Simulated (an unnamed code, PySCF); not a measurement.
Stretching the N6–H7 bond in CH5GeN (SMILES [CH3][Ge][NH2]) (multiplicity 1 held, fragments rigid). Energies count from the point at 1.010 Å.
Geometry at that point (charge 0, multiplicity 1):
```xyz
8

Ge    -0.2170    -0.0101     0.4452
C      0.7303     1.3957    -0.6510
H      0.3907     2.3968    -0.3807
H      0.5942     1.2501    -1.7247
H      1.8012     1.3407    -0.4297
N     -0.0364    -1.3548    -0.7861
H      0.4026    -1.2654    -1.6915
H     -0.3701    -2.2905    -0.6131
```

```
level                                  energy at R = 3.233 Å (eV)
-------------------------------------  --------------------------
R-HF/3-21G                                                  9.097
U-HF/LANL2DZ                                                4.216
R-HF/cc-pVTZ                                                8.436
R-PBE/cc-pVTZ                                               5.489
U-PBE/cc-pVTZ                                               4.582
R-BP86/LANL2DZ                                              5.617
R-r2SCAN/cc-pVTZ                                            5.917
U-r2SCAN/cc-pVTZ                                            4.679
R-B3LYP/LANL2DZ                                             6.349
U-B3LYP/LANL2DZ                                             4.888
R-B3LYP/cc-pVTZ                                             6.114
R-wB97X-V/cc-pVTZ                                           7.359
U-wB97X-V/cc-pVTZ                                           5.032
R-MP2/cc-pVTZ                                               6.000
R-SCS-MP2/cc-pVTZ                                           5.808
R-CCSD/cc-pVTZ                                              5.782
R-CCSD(T)/cc-pVTZ                                           4.516
CASSCF(2,2)/cc-pVTZ                                         4.795
FIC-NEVPT4(SD) on CASSCF(2,2)/cc-pVTZ                       5.139
FIC-MRCISD+Q on CASSCF(2,2)/cc-pVTZ                         5.143
```

The rows run from 4.216 (U-HF/LANL2DZ) to 9.097 eV (R-HF/3-21G). In cc-pVTZ the value moves R-HF 8.436, R-MP2 6.000, R-CCSD 5.782, R-CCSD(T) 4.516, a shift of -3.919 from R-HF to R-CCSD(T). With the bond this far broken, coupled cluster on a closed-shell reference fails: R-CCSD ends too high and the perturbative triples pull R-CCSD(T) too low (the two correlated multireference rows give 5.139 and 5.143), so neither value is the bond's true energy. The 3 U-functionals in cc-pVTZ without D3 or D4 span 0.450, from U-PBE to U-wB97X-V.

R- and RO- levels are restricted; in cc, def2 and unpolarised 6-31G sets they are followed outwards from rest. U- levels take the lowest unrestricted solution at each point, which mixes spins at long bonds. Active spaces are followed from a long bond inwards. Levels need not reach the same state.

Cores are frozen in the correlated methods. Filled d and f shells under p-block atoms count as core. Rows in 3-21G, LANL2DZ carry no dispersion term and start afresh at each structure; the Pople sets are all-electron and without relativity. LANL2DZ brings its own core potentials from Na on.

Doubts at one or more of the structures used: a restricted determinant that unrestricted orbitals would lower (R-HF/3-21G, R-HF/cc-pVTZ, R-PBE/cc-pVTZ, R-r2SCAN/cc-pVTZ, R-B3LYP/cc-pVTZ, R-wB97X-V/cc-pVTZ, R-MP2/cc-pVTZ, R-SCS-MP2/cc-pVTZ, R-CCSD/cc-pVTZ, R-CCSD(T)/cc-pVTZ); a spin-contaminated determinant (U-HF/LANL2DZ, U-PBE/cc-pVTZ, U-r2SCAN/cc-pVTZ, U-B3LYP/LANL2DZ, U-wB97X-V/cc-pVTZ); other coupled-cluster roots lie near (R-CCSD/cc-pVTZ, R-CCSD(T)/cc-pVTZ); T1 above 0.05 (R-CCSD/cc-pVTZ, R-CCSD(T)/cc-pVTZ).

Programs: unnamed code (Gaussian orbitals); PySCF for 3-21G rows, LANL2DZ rows. Values without a source in brackets are computed.

The unnamed code is an electronic-structure program.
